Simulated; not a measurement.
Consider the ligand exchange at the Si–N bond: `[AlH2][O]/C=N\[SiH3]` + `[NH2][In]([OH])[SH]` → `[NH2][In]([SH])[O][SiH3]` + `N=C[O][AlH2]`.

Program: an electronic-structure code. Geometries: PBE0-D4/def2-TZVP. ΔE: electronic, gas phase. CCSD(T)/CBS adds triple-zeta CCSD(T) − MP2 to the extrapolated MP2 energy (def2 sets, frozen cores). DFT in def2-TZVPP. B3LYP here is the variant with VWN-RPA as its local correlation; programs differ in this. def2 core potentials past Kr. For In outer-core shells are correlated without core-valence functions, which leaves a few kJ/mol of doubt a bond. Each species was taken in one conformer, which may not be the lowest.

CCSD(T)/CBS gives -15.2 kcal/mol.

Problem. Another level gave -14.0 kcal/mol. Which?
A. CCSD/def2-TZVPP
B. HF/def2-TZVPP
C. B3LYP/def2-TZVPP
D. PBE/def2-TZVPP

Solution. C. B3LYP -14.0, PBE -11.9, CCSD/def2-TZVPP -15.8, HF/def2-TZVPP -17.6 kcal/mol.

Largest T1 diagnostic among the species: 0.015.

From PBE to PBE0 (25 % exact exchange), in def2-TZVPP and without D4, ΔE moves by −1.3 kcal/mol. In def2-TZVPP, CCSD(T) changes the Hartree–Fock value by +2.3 kcal/mol (the triples alone add +0.5 kcal/mol) and MP2 changes it by +3.0 kcal/mol.

CCSD(T)/CBS has its own doubt, a few kJ/mol and more with outer-core shells, so smaller differences from it don't rank the levels.

Wall times of runs on species here (8 to 11 atoms): PBE0-D4/def2-TZVPP single point (4 runs), 2 to 15 s each; PBE0-D4/def2-TZVP vibrational analysis (2 runs), 84 to 99 s each. They ran on 2 to 4 threads of various AMD EPYC and Arm Neoverse processors (where recorded). Some hosts were shared with other jobs. The program was a development build.
